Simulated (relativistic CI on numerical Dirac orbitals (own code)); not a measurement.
Md IX: computed level list

These numbers are calculated, not measured: Dirac-Coulomb-Breit CI, separate exchange-only KLI orbitals for each configuration, model QED, unscaled Slater integrals (own radial code, finite nucleus).

CI space (outside the closed core [Xe] 4f14 5d10): 5f7 6s2 6p6, 5f8 6s2 6p5, 5f6 6s2 6p6 6d, 5f8 6s 6p6, 5f6 6s2 6p6 7s, 5f6 6s2 6p6 8s. Double excitations out of closed p, d and f shells are left out; levels of such configurations are missing from the list, as are those of other unlisted configurations, and high levels can miss mixing partners.

The lowest level is 5f7 6s2 6p6 8S°_7/2, with 65 % of that term; Hund's rules for 5f7 6s2 6p6 give 8S° with J = 7/2, in agreement.

| No. | Configuration | Term | J | E (eV) | % | Next component (%) | jj configuration (%) |
| --- | --- | --- | --- | --- | --- | --- | --- |
| 1 | 5f7 6s2 6p6 | 8S° | 7/2 | 0.0000 | 65 | 24 6P° | 5f5/2^5 5f7/2^2 (32) |
| 2 | 5f8(7F) 6p5 | 8G° | 15/2 | 1.0476 | 72 | 22 6H° | 5f5/2^5 5f7/2^3 6p3/2^3 (39) |
| 3 | 5f8(5D) 6p5 | 6F° | 11/2 | 2.4959 | 33 | 21 8G° | 5f7/2^2 6p3/2^3 (46) |
| 4 | 5f8(7F) 6p5 | 8G° | 13/2 | 2.5571 | 68 | 14 6G° | 5f5/2^5 5f7/2^3 6p3/2^3 (49) |
| 5 | 5f7 6s2 6p6 | 8S° | 7/2 | 2.7160 | 14 | 11 4D° | 5f7/2 (49) |
| 6 | 5f8(7F) 6p5 | 8F° | 13/2 | 2.9392 | 46 | 37 6G° | 5f5/2^5 5f7/2^3 6p3/2^3 (40) |
| 7 | 5f8(7F) 6p5 | 6D° | 9/2 | 3.0120 | 47 | 22 4F° | 5f7/2^2 6p3/2^3 (43) |
| 8 | 5f8(7F) 6p5 | 8D° | 9/2 | 3.2335 | 39 | 17 6D° | 5f5/2^5 5f7/2^3 6p3/2^3 (41) |
| 9 | 5f8(7F) 6p5 | 8D° | 5/2 | 3.3893 | 47 | 12 6P° | 5f5/2^5 5f7/2^3 6p3/2^3 (33) |
| 10 | 5f8(7F) 6p5 | 8D° | 7/2 | 3.4370 | 46 | 14 6D° | 5f5/2^5 5f7/2^3 6p3/2^3 (32) |
| 11 | 5f8(7F) 6p5 | 8D° | 3/2 | 3.5795 | 64 | 18 6P° | 5f5/2^4 5f7/2^4 6p3/2^3 (34) |
| 12 | 5f8(7F) 6p5 | 8D° | 11/2 | 3.6282 | 25 | 20 6G° | 5f5/2^5 5f7/2^3 6p3/2^3 (49) |
| 13 | 5f8(7F) 6p5 | 8G° | 9/2 | 3.7918 | 25 | 21 6G° | 5f5/2^5 5f7/2^3 6p3/2^3 (41) |
| 14 | 5f8(7F) 6p5 | 6D° | 5/2 | 3.8003 | 22 | 16 4P° | 5f7/2^2 6p3/2^3 (24) |
| 15 | 5f7 6s2 6p6 | 6P° | 5/2 | 4.0742 | 13 | 10 5f8 6s2 6p5 4P° | 5f5/2^5 5f7/2^2 (33) |
| 16 | 5f8(7F) 6p5 | 6D° | 7/2 | 4.1127 | 25 | 14 5f7 6s2 6p6 6I° | 5f5/2^5 5f7/2^2 (28) |
| 17 | 5f7 6s2 6p6 | 6I° | 9/2 | 4.4208 | 25 | 17 4H° | 5f5/2^5 5f7/2^2 (61) |
| 18 | 5f7 6s2 6p6 | 6P° | 3/2 | 4.4247 | 21 | 19 5f8 6s2 6p5 6D° | 5f5/2^5 5f7/2^2 (22) |
| 19 | 5f7 6s2 6p6 | 6I° | 7/2 | 4.4247 | 13 | 12 5f8 6s2 6p5 8F° | 5f5/2^5 5f7/2^2 (25) |
| 20 | 5f8(7F) 6p5 | 6G° | 7/2 | 4.4660 | 25 | 13 4F° | 5f5/2^5 5f7/2^3 6p3/2^3 (45) |
| 21 | 5f8(7F) 6p5 | 8F° | 11/2 | 4.5126 | 26 | 19 6F° | 5f7/2^2 6p3/2^3 (38) |
| 22 | 5f8(3H) 6p5 | 4I° | 15/2 | 4.5212 | 23 | 15 8G° | 5f7/2^2 6p3/2^3 (53) |
| 23 | 5f8(7F) 6p5 | 6D° | 1/2 | 4.6716 | 37 | 29 8F° | 5f5/2^4 5f7/2^4 6p3/2^3 (32) |
| 24 | 5f7 6s2 6p6 | 6I° | 17/2 | 4.8418 | 43 | 23 4K° | 5f5/2^5 5f7/2^2 (44) |
| 25 | 5f8(7F) 6p5 | 6D° | 3/2 | 4.8527 | 22 | 22 5f7 6s2 6p6 6P° | 5f5/2^5 5f7/2^3 6p3/2^3 (28) |
| 26 | 5f7 6s2 6p6 | 6I° | 11/2 | 5.0045 | 41 | 15 4H° | 5f5/2^5 5f7/2^2 (42) |
| 27 | 5f8(7F) 6p5 | 6G° | 5/2 | 5.0180 | 21 | 15 8G° | 5f5/2^5 5f7/2^3 6p3/2^3 (35) |
| 28 | 5f8(7F) 6p5 | 8G° | 11/2 | 5.1596 | 19 | 18 6F° | 5f5/2^4 5f7/2^4 6p3/2^3 (32) |
| 29 | 5f7 6s2 6p6 | 6I° | 13/2 | 5.1735 | 44 | 11 4H° | 5f5/2^5 5f7/2^2 (37) |
| 30 | 5f7 6s2 6p6 | 6I° | 9/2 | 5.2158 | 24 | 21 6D° | 5f5/2^4 5f7/2^3 (50) |
| 31 | 5f8(5L) 6p5 | 6L° | 21/2 | 5.3759 | 53 | 21 4M° | 5f5/2^5 5f7/2^3 6p3/2^3 (69) |
| 32 | 5f7 6s2 6p6 | 6I° | 15/2 | 5.4138 | 55 | 15 4K° | 5f5/2^4 5f7/2^3 (39) |
| 33 | 5f8(7F) 6p5 | 6G° | 3/2 | 5.5080 | 28 | 17 6F° | 5f5/2^5 5f7/2^3 6p3/2^3 (41) |
| 34 | 5f7 6s2 6p6 | 4G° | 5/2 | 5.5832 | 9 | 8 5f8 6s2 6p5 4G° | 5f5/2^5 5f7/2^3 6p3/2^3 (22) |
| 35 | 5f8(5H) 6p5 | 6I° | 17/2 | 5.6477 | 29 | 15 6K° | 5f5/2^5 5f7/2^3 6p3/2^3 (70) |
| 36 | 5f8 6s2 6p5 | 4F° | 9/2 | 5.6567 | 13 | 10 8D° | 5f7/2^2 6p3/2^3 (46) |
| 37 | 5f8(5D) 6p5 | 6F° | 11/2 | 5.6576 | 33 | 9 6H° | 5f5/2^5 5f7/2^3 6p3/2^3 (46) |
| 38 | 5f7 6s2 6p6 | 4D° | 7/2 | 5.7145 | 20 | 13 6D° | 5f5/2^5 5f7/2^2 (41) |
| 39 | 5f8(5L) 6p5 | 6L° | 19/2 | 5.8245 | 39 | 25 6K° | 5f5/2^5 5f7/2^3 6p3/2^3 (63) |
| 40 | 5f8(5H) 6p5 | 6H° | 13/2 | 5.8476 | 13 | 13 6I° | 5f5/2^5 5f7/2^3 6p3/2^3 (47) |
| 41 | 5f8(7F) 6p5 | 6F° | 1/2 | 5.9119 | 34 | 29 4D° | 5f5/2^5 5f7/2^3 6p3/2^3 (46) |
| 42 | 5f7 6s2 6p6 | 6D° | 7/2 | 5.9413 | 11 | 9 5f8 6s2 6p5 4F° | 5f7/2^2 6p3/2^3 (30) |
| 43 | 5f8(5L) 6p5 | 6M° | 23/2 | 5.9850 | 68 | 25 4N° | 5f5/2^5 5f7/2^3 6p3/2^3 (68) |
| 44 | 5f8(3H) 6p5 | 2G° | 9/2 | 6.0107 | 10 | 10 4H° | 5f5/2^5 5f7/2^3 6p3/2^3 (38) |
| 45 | 5f8(7F) 6p5 | 6F° | 9/2 | 6.0915 | 30 | 14 4G° | 5f5/2^5 5f7/2^3 6p3/2^3 (54) |

Energies count from the lowest computed level; ° marks odd parity. Percentages are summed over parent terms; the parents shown are those of the largest component, closed shells are left out there. Filled j subshells are mostly left out of the jj labels.

The mean weight of the leading LS term, summed over parents, in these 45 levels is 33 %, and that of the leading jj configuration (from the same eigenvectors) 42 %.

At this charge configurations can still be misplaced by up to about 7 % of their energy. Terms inside the open d or f shell come out 10 to 20 % too wide with unscaled integrals. Levels and lines within the n = 5 or 6 shells can be off by up to 10 % or somewhat more, and those that change n by about 2 %, since core polarisation is missing. Levels that differ in their count of f electrons can be misplaced by several ten thousand cm⁻¹, since the correlation energy of f electrons is missing or only estimated; rates across such gaps can be off by orders of magnitude.

LS names give the leading component of a level, which can be under half, so a name can repeat, a term be missing and a line seem to break the LS rules.

Timing: the calculation behind this took 8.5 s on one thread of Intel Xeon Platinum 8488C (Sapphire Rapids). The host was shared with other jobs, which can slow a run.
